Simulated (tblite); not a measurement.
Species: C₄H₁₃ClO₂Si₂.
SMILES with atom numbers: `[CH3:1][CH:2]([CH3:3])[O:4][C@H:5]([O:6][SiH3:7])[SiH2:8][Cl:9]` (hydrogens: H10, H11, H12 on C1; H13 on C2; H14, H15, H16 on C3; H17 on C5; H18, H19, H20 on Si7; H21, H22 on Si8)

Structure optimised with GFN2-xTB, isolated species.

Problem. List the bond lengths, angles and torsions at this level.

Solution. 
```json
{"bond": "C1–C2", "length (Å)": "1.527"}
{"bond": "C2–C3", "length (Å)": "1.525"}
{"bond": "C2–O4", "length (Å)": "1.429"}
{"bond": "O4–C5", "length (Å)": "1.386"}
{"bond": "C5–O6", "length (Å)": "1.400"}
{"bond": "O6–Si7", "length (Å)": "1.615"}
{"bond": "C5–Si8", "length (Å)": "1.916"}
{"bond": "Si8–Cl9", "length (Å)": "2.002"}
{"bond": "C1–H10, C1–H11, C1–H12", "length (Å)": "1.087"}
{"bond": "C2–H13", "length (Å)": "1.102"}
{"bond": "C3–H14, C3–H15, C3–H16", "length (Å)": "1.087"}
{"bond": "C5–H17", "length (Å)": "1.107"}
{"bond": "Si7–H18, Si7–H20", "length (Å)": "1.467"}
{"bond": "Si7–H19", "length (Å)": "1.453"}
{"bond": "Si8–H21", "length (Å)": "1.455"}
{"bond": "Si8–H22", "length (Å)": "1.462"}
```

Bonds in one row agree within 0.01 Å and their mean is given. A selection of angles:
```json
{"angle": "C1–C2–C3", "degrees": "111.4"}
{"angle": "C1–C2–O4", "degrees": "111.1"}
{"angle": "C3–C2–O4", "degrees": "107.3"}
{"angle": "C2–O4–C5", "degrees": "117.1"}
{"angle": "O4–C5–O6", "degrees": "111.3"}
{"angle": "O4–C5–Si8", "degrees": "101.7"}
{"angle": "O6–C5–Si8", "degrees": "112.8"}
{"angle": "C5–O6–Si7", "degrees": "129.3"}
{"angle": "C5–Si8–Cl9", "degrees": "106.2"}
```

Dihedral angles: C1–C2–O4–C5 91° (anticlinal); C2–O4–C5–O6 -72° (synclinal); O4–C5–O6–Si7 152° (antiperiplanar); O4–C5–Si8–Cl9 -76° (synclinal).

Of the pairs four or more bonds apart, H13···H17 is among the closest relative to their van der Waals radii: 2.19 Å, 91 % of the sum of Bondi's values. Si8 (chlorine-bound silicon) is tetrahedral (angles from 106.2° to 112.6°). The 3 C–O bonds span 1.386 Å (O4–C5, drawn single) to 1.429 Å (C2–O4, drawn single), a spread of 0.043 Å. Si7 (oxygen-bound silicon) is distorted tetrahedral (angles from 99.6° to 114.0°). O4 (ether oxygen) is bent (angle 117.1°).

Point group: C1 (no symmetry element, even within 0.4 Å). Its GFN2-xTB frequencies are all real (lowest 24 cm⁻¹). One conformer, not necessarily the lowest. 3 starts were optimised and ended at 0.00, 0.55 and 0.60 kcal/mol (GFN2-xTB); the lowest of these is shown.

These are computed values.

Wall time of the runs with 22 atoms in the input: GFN2-xTB harmonic vibrations run, 2.2 s; GFN2-xTB geometry optimisation, 2.5 s. They ran on one thread of Intel Xeon at 2.7 GHz. Each time covers all that its run computed. The hosts were shared with other jobs, which can slow a run.
